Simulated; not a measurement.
`CCC(C)(CC(C)(C)C(=O)OC)C(=O)OC`, 38 atoms. Hardware: 2 threads of AMD EPYC 7R13 on a shared host and a share (18 GiB) of an NVIDIA H100 80GB HBM3.

Correlated methods freeze 16 core orbitals. Single mean-field runs in def2-TZVP are fitted with def2-universal-jkfit.

How many basis functions does each of these runs have, and roughly what does it cost? B97M-V/def2-TZVP, charge 1 doublet at the geometry of the charge 0 singlet, energy, from earlier orbitals; B2PLYP/def2-TZVP, charge 0 singlet, energy, from earlier orbitals; PBE-D4/def2-SVP, charge 0 singlet, relaxation, 26 steps; PBE-D4/def2-TZVP, charge 0 singlet, energy and forces, from earlier orbitals; B97M-V/def2-TZVP, charge 0 singlet, energy, from earlier orbitals; PBE-D4/def2-TZVP, charge -1 doublet at the geometry of the charge 0 singlet, energy, from earlier orbitals; BHLYP-D4/def2-TZVP, charge 0 singlet, energy, from earlier orbitals; PBE-D4/def2-TZVP, charge -1 doublet, energy, from earlier orbitals; PBE0-D4/def2-TZVP, charge -1 doublet at the geometry of the charge 0 singlet, energy; PBE-D4/def2-SVP, charge -1 doublet, relaxation, 13 steps; r2SCAN-D4/def2-TZVP, charge 0 singlet, energy and forces, from earlier orbitals; PBE0-D4/def2-TZVP, charge 0 triplet at the geometry of the charge 0 singlet, energy.

Other jobs shared the machine, so times can vary by a factor of up to 3. A dash marks memory too small to be measured apart from the calling script's.

| run | functions | fitting or Cholesky vectors | wall time | peak host memory (GiB) |
| --- | --- | --- | --- | --- |
| PBE-D4/def2-TZVP, charge -1 doublet, energy, from earlier orbitals | 628 | 1604 | 4.4 s | 1.1 |
| PBE-D4/def2-TZVP, charge -1 doublet at the geometry of the charge 0 singlet, energy, from earlier orbitals | 628 | 1604 | 6 s | 1.3 |
| PBE-D4/def2-TZVP, charge 0 singlet, energy and forces, from earlier orbitals | 628 | 1604 | 6 s | – |
| BHLYP-D4/def2-TZVP, charge 0 singlet, energy, from earlier orbitals | 628 | 1604 | 6 s | – |
| PBE0-D4/def2-TZVP, charge -1 doublet at the geometry of the charge 0 singlet, energy | 628 | 1604 | 6.5 s | 1.3 |
| B2PLYP/def2-TZVP, charge 0 singlet, energy, from earlier orbitals | 628 | 1604 | 6.5 s | 2.9 |
| PBE0-D4/def2-TZVP, charge 0 triplet at the geometry of the charge 0 singlet, energy | 628 | 1604 | 7.5 s | 1.2 |
| r2SCAN-D4/def2-TZVP, charge 0 singlet, energy and forces, from earlier orbitals | 628 | 1604 | 7.5 s | 1.1 |
| B97M-V/def2-TZVP, charge 0 singlet, energy, from earlier orbitals | 628 | 1604 | 8.1 s | 1.2 |
| B97M-V/def2-TZVP, charge 1 doublet at the geometry of the charge 0 singlet, energy, from earlier orbitals | 628 | 1604 | 9.6 s | 1.6 |
| PBE-D4/def2-SVP, charge -1 doublet, relaxation, 13 steps | 334 | 3744 | 54 s | – |
| PBE-D4/def2-SVP, charge 0 singlet, relaxation, 26 steps | 334 | 3744 | 79 s | – |
